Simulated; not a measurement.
Reactions of `[F][SnH2][PH]S`.

Calculated with an electronic-structure code (gas phase, PBE0-D4/def2-TZVP geometries, no zero-point term in ΔE). CBS: MP2 limit from def2 TZ/QZ plus the TZ coupled-cluster correction, frozen cores. This one scheme is used for every species. Functionals use def2-TZVPP. def2 core potentials past Kr. For As, Br, Ga, I, Sn outer-core shells are correlated without core-valence functions, which leaves a few kJ/mol of doubt a bond. Scalar relativity is left out up to krypton. One conformer a species, not always the lowest. Close contacts that the SMILES don't draw, and that count in the energies: Ga···S 2.53 Å in `S[PH][GaH2]`.

| reaction | CCSD(T)/CBS(def2) (eV) |
| --- | --- |
| `[F][SnH2][PH]S` + HBr → `[F][SnH2][Br]` + `PS` | ? |
| `[F][SnH2][PH]S` + `C=C(N)O` → `C=[C](N)[SnH2][F]` + `OPS` | -0.11 |
| `[F][SnH2][PH]S` + H₂O → `OPS` + `[F][SnH3]` | 0.34 |
| `[F][SnH2][PH]S` + arsine → `[F][SnH2][AsH2]` + `PS` | -0.25 |
| `[F][SnH2][PH]S` + H₂ → `PS` + `[F][SnH3]` | ? |
| `[F][SnH2][PH]S` + `[GaH3]` → `S[PH][GaH2]` + `[F][SnH3]` | ? |
| `[F][SnH2][PH]S` + `C#N` → `N#[C][SnH2][F]` + `PS` | 0.18 |
| `[F][SnH2][PH]S` + `C=CCO` → `OPS` + `C=C[CH2][SnH2][F]` | -0.57 |
| `[F][SnH2][PH]S` + HI → `[F][SnH2][I]` + `PS` | -0.82 |
| `[F][SnH2][PH]S` + `C[SiH2]N` → `C[SiH2]NPS` + `[F][SnH3]` | 0.33 |

Question: Fill in the missing values. (Estimate.)

Answer: Computed: `[F][SnH2][PH]S` + HBr → `[F][SnH2][Br]` + `PS`: -0.73 eV; `[F][SnH2][PH]S` + H₂ → `PS` + `[F][SnH3]`: +0.22 eV; `[F][SnH2][PH]S` + `[GaH3]` → `S[PH][GaH2]` + `[F][SnH3]`: -0.31 eV.

Largest T1 diagnostic: 0.014, for `N#[C][SnH2][F]`.

Wall-clock times of runs on species here (2 to 13 atoms): PBE0-D4/def2-TZVPP single point (22 runs), 0.05 to 6 s each; PBE0-D4/def2-TZVP vibrational analysis (21 runs), 0.15 s to 4 min each. They ran on 2 to 4 threads of various AMD EPYC, Arm Neoverse and Intel Xeon processors (where recorded). Some hosts were shared with other jobs. The program was a development build.
